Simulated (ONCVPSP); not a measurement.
# Building the ONCV potential for ruthenium (PBE, scalar-relativistic).

ONCVPSP 4.0.1 input, shortened (lines: element, Z, core and valence counts, functional; n l f; lmax; l rc ep ncon nbas qcut; lloc lpopt rc5 dvloc0; l nproj debl; icmod fcfact rcfact), PBE, scalar-relativistic:

```
  Ru 44.00    6    4        4      upf
    1    0    2.00
    2    0    2.00
    2    1    6.00
    3    0    2.00
    3    1    6.00
    3    2   10.00
    4    0    2.00
    4    1    6.00
    4    2    7.50
    5    0    0.50
    2
    0    1.90    0.00    3    8    8.00
    1    1.45    0.00    3    8    8.50
    2    2.05    0.00    4    9    8.00
    4    5    1.05   -1.00
    0    3    2.50
    1    2    2.60
    2    1    1.10
    3    6.00    1.40
```

All-electron outer shells of the reference configuration (PBE, scalar-relativistic, ld1.x):

```
shell  level (eV)  outermost node (bohr)  outermost maximum (bohr)
   3d     -271.56                      –                      0.30
   4s      -74.90                   0.48                      0.92
   4p      -45.01                   0.49                      0.98
   4d       -4.12                   0.48                      1.23
   5s       -3.80                   1.24                      2.80
```

Task: Does the generator finish with these settings?

Result: Yes, a potential is produced and its reference levels are reproduced.

Task: Estimate the cutoffs (Ha) at which the residual kinetic energy of the hardest occupied pseudo-wave falls to 1 and 0.1 mHa per electron.

Result: 22 Ha and 29 Ha.

Task: What does a ghost test show?

Result: No bound ghost flagged; GHOST(+) flagged for s at 240.4 eV.

Its largest configuration-test error is -1.3 meV (4s2 4p6 4d6 5s0). 1 of 4 tests not solved or not reliable.

Run time: the ONCVPSP run behind this took 3.8 s on one thread (processor not recorded).
